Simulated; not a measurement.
Consider the cleavage of the Si–B bond: `Cl[SiH2]B1CN1` + `CC=N` → `C/C=N\[SiH2]Cl` + `B1CN1`.

Calculated with an electronic-structure code (gas phase, PBE0-D4/def2-TZVP geometries, no zero-point term in ΔE). CCSD(T)/CBS adds triple-zeta CCSD(T) − MP2 to the extrapolated MP2 energy (def2 sets, frozen cores). This one scheme is used for every species. DFT in def2-TZVPP. Each species was taken in one conformer, which may not be the lowest.

Task: Is it downhill or uphill in electronic energy at CCSD(T)/CBS, and by how much? (Best estimate.)

Result: Computed: Downhill: ΔE = -50.1 kJ/mol.

Task: What do these levels give: r2SCAN-D4, PBE0-D4, ωB97M-V, B2PLYP, r2SCAN, PBE0, HF/def2-TZVPP, SCS-MP2/def2-TZVPP, CCSD(T)/def2-TZVPP, HF/def2-QZVPP, MP2/def2-QZVPP, MP2/CBS(def2)? (An estimate is asked.)

Result: The calculation gave: r2SCAN-D4 -53.2, PBE0-D4 -46.6, ωB97M-V -55.7, B2PLYP -54.4, r2SCAN -52.6, PBE0 -44.2, HF/def2-TZVPP -59.3, SCS-MP2/def2-TZVPP -53.3, CCSD(T)/def2-TZVPP -46.4, HF/def2-QZVPP -60.7, MP2/def2-QZVPP -57.9, MP2/CBS(def2) -59.0 kJ/mol.

Largest T1 diagnostic among the species: 0.013.

The D4 term adds −4.4 kJ/mol with B3LYP and −2.3 kJ/mol with PBE0; it sums over pairs of atoms, weighted by their polarisabilities, and B3LYP, whose exchange is more repulsive, gets the larger term. In def2-TZVPP, CCSD(T) changes the Hartree–Fock value by +12.9 kJ/mol (the triples alone add +0.7 kJ/mol) and MP2 changes it by +4.1 kJ/mol.

B3LYP here is the variant with VWN-RPA as its local correlation; programs differ in this.

Wall times of runs on species here (7 to 11 atoms): PBE0-D4/def2-TZVPP single point (4 runs), 1.1 to 3.1 s each on 2 to 4 threads; wB97M-V/def2-TZVPP single point (4 runs), 3.2 to 12 s each on 2 to 4 threads; PBE0-D4/def2-TZVP relaxation (4 runs), 7 to 30 s each on 2 to 4 threads; CCSD(T)/def2-QZVPP single point, 8.6 min on 2 threads. They ran on various Arm Neoverse and Intel Xeon processors (where recorded). Some hosts were shared with other jobs. The program was a development build.
